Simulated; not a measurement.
Th57+, 33 electrons, occupied as [Ar] 3d10 4s2 4p3. All-electron calculation, non-relativistic Kohn-Sham, LDA (Slater exchange, Perdew-Wang correlation), spin-unpolarised, spherical densities, point nucleus; relativity is left out, which matters for an element this heavy. Program: a radial shooting solver on a logarithmic mesh with Libxc functionals.

Normalised radial functions P(r) = r R(r), r in bohr:

```
   r/bohr * 3p, o 3d, + 4p (the largest magnitude, 2.73, reaches the edge; | marks zero, & curves that meet)
 0.001046                             &
 0.001351                             &
 0.001745                             &
 0.002254                             &
 0.002888                             &*
 0.003731                             o&
 0.004819                             o&
 0.006225                             o+*
 0.007978                             o +*
  0.01031                             o  + *
  0.01331                             |o  +  *
   0.0172                             |o    +   *
  0.02204                             | o     +    *
  0.02846                             |   o    +     *
  0.03677                             |      o +      *
   0.0475                             |      +   o  *
  0.06086                             |  +   *         o
  0.07862                         &   |                      o
   0.1016            *     +          |                          o
   0.1312   *            +            |                          o
   0.1681  *                    +     |                      o
   0.2172          *                  |       +      o
   0.2805                   *         |      o           +
   0.3624                          *  | o                 +
   0.4643                            *o           +
   0.5998                             &   +
   0.7748                             &+
    1.001                             &
    1.283                             &
    1.657                             &
```

3p: eigenvalue -6914.6 eV, 1 radial node at r = 0.0723 bohr, <r> = 0.163 bohr, 90 % of the charge inside 0.241 bohr. 3d: eigenvalue -6457.7 eV, 0 radial nodes, <r> = 0.141 bohr, 90 % of the charge inside 0.216 bohr. 4p: eigenvalue -3492.5 eV, 2 radial nodes at r = 0.0676, 0.190 bohr, <r> = 0.324 bohr, 90 % of the charge inside 0.461 bohr.

Cost: the calculation behind this took 0.08 s of wall time on one thread (processor not recorded).
